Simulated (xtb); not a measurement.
C$_{7}$H$_{7}$, charge +1, singlet, geometry from GFN2-xTB (a state made from the parent by changing its charge).

Input for xtb:
```
$ xtb mol.xyz --gfn 0 --chrg 1 --etemp 5000 --json

# file mol.xyz
14

C      2.29343534     0.49391118     0.32169268
C      0.85748871     0.18805975     0.11299353
C      0.49672912    -1.18720891    -0.05724573
C     -0.80305290    -1.29931904    -0.21768404
C     -1.89355458    -0.55593682    -0.27553294
C     -1.48188375     0.78916309    -0.09897274
C     -0.16015798     1.13244530     0.08566963
H      2.61964282     0.14454779     1.30191924
H      2.91753649     0.00670887    -0.42537173
H      2.45931238     1.56716492     0.26787323
H      1.24722224    -1.95776900    -0.03884145
H     -2.92027566    -0.83484168    -0.42398510
H     -2.26787000     1.53107843    -0.12032076
H      0.09040782     2.17642333     0.21320428
```

Task: What does this run give for the partial charges in atom order, HOMO-LUMO gap, total energy (a free energy at this electronic temperature)?

Result: 
```
Item                                                                                                                                                                                         Result
-----------------------------------------------------------  --------------------------------------------------------------------------------------------------------------------------------------
partial charges in atom order                                C1 -0.43, C2 0.14, C3 -0.08, C4 0.08, C5 -0.05, C6 -0.03, C7 -0.10, H8 0.23, H9 0.23, H10 0.23, H11 0.19, H12 0.20, H13 0.19, H14 0.18
HOMO-LUMO gap                                                                                                                                                                               2.35 eV
total energy (a free energy at this electronic temperature)                                                                                                                           -16.864167 Ha
```
